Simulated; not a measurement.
Program: an electronic-structure code. Geometries: PBE0-D4/def2-TZVP. ΔE: electronic, gas phase. CBS: MP2 limit from def2 TZ/QZ plus the TZ coupled-cluster correction, frozen cores. This one scheme is used for every species. DFT in def2-TZVPP. B3LYP here is the variant with VWN-RPA as its local correlation; programs differ in this. Each species was taken in one conformer, which may not be the lowest.

Consider the substitution at a C–S bond: `CCSCc1ccccc1` + NH₃ → `NCc1ccccc1` + `CCS`.

```csv
level,ΔE (kJ/mol)
B3LYP-D4,36.7
r2SCANh-D4,36.3
ωB97X-V,32.7
BLYP,17.5
CCSD(T)/def2-SVP,21.0
MP2/def2-TZVPP,46.2
CCSD(T)/def2-TZVPP,35.8
HF/CBS(def2),10.5
```

Q: What does CCSD(T)/CBS give? (Best estimate.)

A: The calculation gave: +39.2 kJ/mol. The listed levels differ from it by -2.5, -2.9, -6.5, -21.7, -18.2, 7.0, -3.4, -28.7 kJ/mol.

Largest T1 diagnostic among the species: 0.010.

Leaving LDA and LC-ωPBE aside and taking each functional with its dispersion term where it has one, the values, not all of them listed here, spread over 11.7 kJ/mol, from B2PLYP to revPBE-D4. LDA lies +7.2 kJ/mol from PBE without D4. At CCSD(T), def2-SVP lies −18.2 kJ/mol from the extrapolated value and def2-TZVPP −3.4 kJ/mol.

CCSD(T)/CBS has its own doubt, a few kJ/mol and more with outer-core shells, so smaller differences from it don't rank the levels.

Wall-clock times of runs on species here (4 to 22 atoms): PBE0-D4/def2-TZVPP single point (4 runs), 0.46 to 4.7 s each on 2 to 5 threads, plus one NVIDIA H100 GPU for 2 of the runs; PBE0-D4/def2-TZVP vibrational analysis (2 runs), 7.5 to 50 s each on 2 to 4 threads. They ran on AMD EPYC 7R13 or Intel Xeon Platinum 8259CL. The hosts and some GPUs were shared, and the program was a development build.
